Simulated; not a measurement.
Consider the redistribution: `[NH2][Sn][SH]` + `C[S][Zn][Br]` → `C[S][Sn][SH]` + `[NH2][Zn][Br]`.

Program: an electronic-structure code. Geometries: PBE0-D4/def2-TZVP. ΔE: electronic, gas phase. CBS: MP2 limit from def2 TZ/QZ plus the TZ coupled-cluster correction, frozen cores. Functionals use def2-TZVPP. B3LYP here is the variant with VWN-RPA as its local correlation; programs differ in this. Elements past krypton have def2 core potentials. For Br, Sn outer-core shells are correlated without core-valence functions, which leaves a few kJ/mol of doubt a bond. Scalar relativity is left out up to krypton. Each species was taken in one conformer, which may not be the lowest.

(1) Is it downhill or uphill in electronic energy at CCSD(T)/CBS, and by how much? (An estimate is asked.)

(2) What do these levels give: PBE-D4, r2SCAN-D4, ωB97M-V, B2PLYP, PBE, PBE0, B3LYP, SCS-MP2/def2-TZVPP, MP2/def2-QZVPP, SCS-MP2/def2-QZVPP, HF/CBS(def2), CCSD/CBS(def2)? (Estimate.)

Largest T1 diagnostic among the species: 0.016.

Answers

(1) The calculation gave: Uphill: ΔE = +8.0 kJ/mol.

(2) Computed: PBE-D4 2.1, r2SCAN-D4 6.6, ωB97M-V 11.3, B2PLYP 8.1, PBE 5.7, PBE0 9.4, B3LYP 11.3, SCS-MP2/def2-TZVPP 5.4, MP2/def2-QZVPP 2.6, SCS-MP2/def2-QZVPP 6.9, HF/CBS(def2) 25.9, CCSD/CBS(def2) 11.5 kJ/mol.

The D4 term adds −5.9 kJ/mol with B3LYP and −3.2 kJ/mol with PBE0; it sums over pairs of atoms, weighted by their polarisabilities, and B3LYP, whose exchange is more repulsive, gets the larger term. From PBE to PBE0 (25 % exact exchange), in def2-TZVPP and without D4, ΔE moves by +3.7 kJ/mol. In def2-TZVPP, CCSD(T) changes the Hartree–Fock value by −20.1 kJ/mol (the triples alone add −3.5 kJ/mol) and MP2 by −24.6 kJ/mol.

Wall-clock times of runs on species here (5 to 8 atoms): PBE-D4/def2-TZVPP single point (4 runs), 1.4 to 3.2 s each on 2 to 4 threads; B97M-V/def2-TZVPP single point (3 runs), 4.6 to 10 s each on 2 to 4 threads; CCSD(T)/def2-TZVPP single point (2 runs), 4.4 to 34 s each on 2 threads, plus one NVIDIA H100 GPU for one of the runs; PBE0-D4/def2-TZVP vibrational analysis (3 runs), 73 to 88 s each on 2 to 4 threads. They ran on AMD EPYC 7R13 or Intel Xeon Platinum 8581C (where recorded). Some hosts and some GPUs were shared, and the program was a development build.
